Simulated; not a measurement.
# Energy profile

The step: CH₃BF₂ ([CH3][B]([F])[F]) + H₂ → BHF₂ ([F][BH][F]) + CH₄; bonds formed: B1–H6, C2–H5; bonds broken: B1–C2, H5–H6 (atoms numbered as in the saddle structure below).

```
9
angstrom
B -0.2306 -0.7738 0.2734
C 0.0416 0.8540 -0.3241
F -0.6973 -1.5461 -0.7358
F -0.9340 -0.7102 1.4282
H 0.9009 -0.1963 0.1733
H 1.0119 -1.1857 0.5678
H -1.0267 0.9912 -0.5123
H 0.3624 1.6029 0.4003
H 0.5717 0.9639 -1.2707
```

Electronic energies by CCSD(T) at an estimated basis limit (MP2 extrapolated from triple and quadruple zeta, plus CCSD(T) − MP2 in triple zeta), on PBE0-D4/def2-TZVP structures; CH₅BF₂, singlet; no counterpoise correction. Basis: def2-TZVPP and def2-QZVPP; cores frozen in the correlated methods. Extrapolation: Hartree–Fock as exp(−7.88 √X), correlation as X^−2.97.

Q: Give the profile in eV, counted from the separated reactants. (Judge from chemistry; the value comes from the calculation.)

A: By the calculation:
| point | eV |
| --- | --- |
| separated: CH₃BF₂ (linked as [CH3][B]([F])[F]; B1, C2, F3, F4, H7, H8, H9; singlet) + H₂ (H5, H6; singlet) | 0.000 |
| start structure | -0.029 |
| saddle | 2.106 |
| end structure | -0.193 |
| separated: BHF₂ (linked as [F][BH][F]; B1, F3, F4, H6; singlet) + CH₄ (C2, H5, H7, H8, H9; singlet) | -0.144 |

The T1 diagnostic stays at or below 0.014. The start structure is not quite a true minimum (one mode of 79i cm⁻¹).

For scale, one of the runs: CCSD(T)/def2-TZVPP, 194 basis functions, launched by `dft run in.yaml --threads 4 --pin off --events-out ev --progress --plain --max-ram 9574MiB`. Time: 53 s of wall clock on 4 CPU threads of an Arm Neoverse V1; the host was shared. Peak host memory: 2.4 GiB.
